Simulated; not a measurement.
The numbers below are computed, except where a source is named.
All-electron atom: Be2+ in 1s1.5 2p0.5 (fractional occupations, a model configuration).

Level of theory: Dirac Kohn-Sham, PBE, spin-unpolarised, spherical densities, finite nucleus; open shells fill j = l - 1/2 first; Fermi nuclear charge, rms radius 2.519 fm (a radial shooting solver on a logarithmic mesh with Libxc functionals).

Energy parts (eV):
part                    energy
total                 -310.254
kinetic                309.489
electron-nucleus      -659.948
Hartree                 87.987
exchange-correlation   -47.782

Orbitals (lengths in bohr, moments of r in powers of bohr; <r^-3> diverges for s and p1/2):
| orbital | occ. | eigenvalue (eV) | <r^-3> |
|---|---|---|---|
| 1s1/2 | 1.5 | -149.5529 | - |
| 2s1/2 | 0 | -25.4377 | - |
| 2p1/2 | 0.5 | -21.8082 | - |
| 2p3/2 | 0 | -21.8043 | 1.057 |

The highest occupied level is 2p1/2 at -21.808 eV. The configuration is held as typed, so some empty levels lie below it. Summed over all electrons, <r^2> = 2.281 bohr^2, which gives a Langevin (diamagnetic) susceptibility term of -1.81 x 10^-6 cm^3/mol. The electron density at the nucleus is 28.08 e/bohr^3.

Run time: the run behind this took 0.05 s (wall time) on one thread of Arm Neoverse N1. The host was shared with other jobs.
